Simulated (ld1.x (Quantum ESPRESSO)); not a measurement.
Which change was made? (Fm, TM semilocal)

ld1.x (Quantum ESPRESSO) 7.5 input, shortened:

```
&input
   title='Fm', zed=100., rel=1, dft='WC', iswitch=3,
   config='[Rn] 5f12 6d0 7s1.5 7p0'
 /
 &inputp
   pseudotype=1, tm=.true., lloc=3,
   nlcc=.false.
 /
4
6S  1  0   2.00   0.00  2.05  2.05  0.0
6P  2  1   6.00   0.00  2.45  2.45  0.0
6D  3  2   0.00   0.00  0.90  0.90  0.0
5F  4  3  12.00   0.00  1.10  1.10  0.0
 &test
   configts(1)='5f12 6s2 6p6 6d0 7s1.5 7p0'
 /
```

Occupied shells without a wave of their own: 7s. They enter only through the test configuration that unscreens the potential.

Cutoffs, loose and tight: the cutoffs (Ry, on a coarse ladder) from which the occupation-weighted sum of valence levels, in a spherical-Bessel basis at the reference potential, stays within 10 and 1 mRy of its value at 400 Ry. They do not see the model core or the augmentation charge, which bear on the density cutoff. Test errors are all-electron minus pseudo excitation energies from the reference, over the configurations 5f12 6s2 6p6 6d0 7s2 7p0; 5f12 6s2 6p6 6d0 7s1 7p0; 5f12 6s2 6p6 6d0 7s0 7p0; 5f11 6s2 6p6 6d1 7s2 7p0; 5f12 6s2 6p5 6d0 7s2 7p0; 5f12 6s2 6p6 6d0.5 7s1.5 7p0; 5f11 6s2 6p6 6d0 7s0 7p0; variants that change the core or the reference have their own tests. The largest error is taken over the tests solved by every variant that gives reliable tests at all, those not shown here included: 5f11 6s2 6p6 6d0 7s0 7p0; 5f12 6s2 6p5 6d0 7s2 7p0; 5f12 6s2 6p6 6d0 7s0 7p0; 5f12 6s2 6p6 6d0 7s1 7p0; 5f12 6s2 6p6 6d0 7s2 7p0.

The base gives: outcome: generated, misses its reference levels by 1.96 eV; bound ghosts: not determined; largest test error (meV): -6550.

**Question.** After one change the result is: outcome: failed: run_pseudo: Errors in PS-KS equation. Which change was it?
A. wave 6s (bound): rc 2.05 bohr becomes 6s (bound): rc 2.86 bohr
B. reference 5f12 6s2 6p6 6d0 7s0.5 7p0
C. non-relativistic

**Answer.** C. The others give: wave 6s (bound): rc 2.05 bohr becomes 6s (bound): rc 2.86 bohr → outcome: failed: the pseudo-atom did not reach self-consistency | reference 5f12 6s2 6p6 6d0 7s0.5 7p0 → outcome: generated, misses its reference levels by 2.52 eV; bound ghosts: not determined; largest test error (meV): +4163 over the solved tests; 2 of 7 tests not solved or not reliable.

Cost: 4 timed runs behind this (2 unconverged or failed) lasted 1.4 to 4 s of wall time each, on one thread (processor not recorded).
